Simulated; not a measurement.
```yaml
crystal:
  periodic: [false, false, false]
  atoms:
    - {symbol: Cr, position_ang: [0.209163, -0.026578, 0.020218]}
    - {symbol: N, position_ang: [0.348206, -0.125783, 2.184953]}
    - {symbol: C, position_ang: [-0.021202, 1.154303, 2.815276]}
    - {symbol: C, position_ang: [-0.529377, -1.187099, 2.716159]}
    - {symbol: C, position_ang: [1.774435, -0.455261, 2.407388]}
    - {symbol: C, position_ang: [2.668989, 0.360595, 1.487084]}
    - {symbol: N, position_ang: [2.352922, 0.088476, 0.064866]}
    - {symbol: C, position_ang: [2.959671, -1.177106, -0.394812]}
    - {symbol: C, position_ang: [2.837069, 1.179531, -0.805404]}
    - {symbol: H, position_ang: [0.069859, 1.079175, 3.915111]}
    - {symbol: H, position_ang: [-1.064141, 1.389217, 2.558790]}
    - {symbol: H, position_ang: [0.604261, 1.974727, 2.444585]}
    - {symbol: H, position_ang: [-0.414449, -1.267645, 3.813100]}
    - {symbol: H, position_ang: [-0.287781, -2.141219, 2.233612]}
    - {symbol: H, position_ang: [-1.571053, -0.935305, 2.473600]}
    - {symbol: H, position_ang: [1.895227, -1.530077, 2.201450]}
    - {symbol: H, position_ang: [2.055612, -0.286468, 3.465508]}
    - {symbol: H, position_ang: [3.734775, 0.146455, 1.696904]}
    - {symbol: H, position_ang: [2.513111, 1.437161, 1.658529]}
    - {symbol: H, position_ang: [4.061686, -1.087656, -0.388796]}
    - {symbol: H, position_ang: [2.611951, -1.379112, -1.417018]}
    - {symbol: H, position_ang: [2.642769, -2.015899, 0.234575]}
    - {symbol: H, position_ang: [3.939819, 1.241451, -0.760824]}
    - {symbol: H, position_ang: [2.519001, 0.967586, -1.835361]}
    - {symbol: H, position_ang: [2.389779, 2.130479, -0.494297]}
    - {symbol: O, position_ang: [-1.738298, -0.054840, 0.080102]}
    - {symbol: C, position_ang: [-2.487687, 0.903758, -0.326828]}
    - {symbol: C, position_ang: [-3.897986, 0.442277, -0.658239]}
    - {symbol: F, position_ang: [-4.499511, -0.040662, 0.443872]}
    - {symbol: F, position_ang: [-3.867442, -0.543162, -1.563913]}
    - {symbol: F, position_ang: [-4.661399, 1.432167, -1.140326]}
    - {symbol: C, position_ang: [-2.131780, 2.251872, -0.448035]}
    - {symbol: C, position_ang: [-0.829347, 2.676956, -0.176874]}
    - {symbol: C, position_ang: [-0.499539, 4.154201, -0.077642]}
    - {symbol: F, position_ang: [0.561590, 4.463108, -0.838671]}
    - {symbol: F, position_ang: [-0.173154, 4.464515, 1.196669]}
    - {symbol: F, position_ang: [-1.517276, 4.940893, -0.441373]}
    - {symbol: O, position_ang: [0.187812, 1.929725, 0.057480]}
    - {symbol: H, position_ang: [-2.888988, 2.981906, -0.729944]}
    - {symbol: O, position_ang: [0.304627, -1.963161, 0.022755]}
    - {symbol: C, position_ang: [-0.295348, -2.689754, -0.877470]}
    - {symbol: C, position_ang: [-0.448724, -4.126947, -0.449799]}
    - {symbol: F, position_ang: [-1.107692, -4.216046, 0.724917]}
    - {symbol: F, position_ang: [0.759491, -4.697315, -0.251759]}
    - {symbol: F, position_ang: [-1.107827, -4.871262, -1.345855]}
    - {symbol: C, position_ang: [-0.767933, -2.237848, -2.107025]}
    - {symbol: C, position_ang: [-0.535662, -0.920944, -2.528476]}
    - {symbol: C, position_ang: [-1.215651, -0.363225, -3.756176]}
    - {symbol: F, position_ang: [-2.038605, 0.652279, -3.415295]}
    - {symbol: F, position_ang: [-1.947733, -1.280418, -4.404450]}
    - {symbol: F, position_ang: [-0.322640, 0.138836, -4.626598]}
    - {symbol: O, position_ang: [0.212966, -0.050780, -1.916806]}
    - {symbol: H, position_ang: [-1.346564, -2.910091, -2.739436]}
basis:
  gaussian: {orbitals: def2-SVP}
magnetization: {spin_polarized: false, initial_magnetization: 4}
hamiltonian: {xc: hf}
correlation: {method: sc_nevpt2, active_space: {window: {electrons: 4, orbitals: 5}, shells: [{species: Cr, l: d, shell: 3}], states: [{multiplicity: 5, weights: [1, 1, 1, 1, 1]}, {multiplicity: 3, weights: [1, 1, 1, 1, 1, 1, 1, 1, 1, 1, 1, 1]}, {multiplicity: 1, weights: [1, 1, 1, 1, 1, 1]}]}}
scf: {omitted_lower_state_checks: [starts]}
```

```sh
$ dft run in.yaml --threads 2 --pin off --events-out ev --progress --plain --max-ram 22528MiB --backend cuda --devices 0, --max-vram 18GiB
```

Task: Does this run fit into the memory that it is given?

Result: No. It has 597 basis functions, and the program plans for 36 GiB where 22 GiB are given.

The run behind this (53 atoms in its input) lasted 15 s of wall time on one NVIDIA H100 GPU, with 2 threads of AMD EPYC 7R13. The host and GPU were shared, so the time is rough. The program was a development build.
